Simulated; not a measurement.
Q: These are the eigenvalues of the occupied orbitals of an atom or ion with whole-number occupations (eV). All-electron calculation, scalar-relativistic Kohn-Sham, exchange-only LDA, spin-polarised, spherical densities, point nucleus. Program: a radial shooting solver on a logarithmic mesh with Libxc functionals.

orbital  eigenvalue
1s up     -113609.1
1s down   -113608.4
2s up     -21669.24
2s down   -21668.85
2p up     -18171.34
2p down   -18170.81
3s up     -5909.497
3s down   -5909.054
3p up     -4935.813
3p down   -4935.334
3d up     -4080.517
3d down   -4080.058
4s up     -1939.765
4s down   -1939.011
4p up     -1619.437
4p down   -1618.589
4d up     -1293.982
4d down   -1293.014
4f up     -947.9833
4f down   -946.9500
5s up     -852.9485
5s down   -848.7529
5p up     -741.3676
5p down   -736.8692

Which element is it, and in what charge state? The configuration may be excited. Open shells, if any, are filled with parallel spins first.

A: Z = 91, protactinium, charge +25: Pa25+ in [Kr] 4d10 4f14 5s2 5p4. The list shows which subshells hold electrons but not how many an open one holds; the 1s level, -4175.1 hartree, gives Z - s = 91.4 by -(Z - s)^2/2, which with screening and relativity narrows Z to a few neighbours, and the depths of the outer levels then fix element, charge and occupations together.

The calculation behind this took 0.29 s of wall time on one thread (processor not recorded).
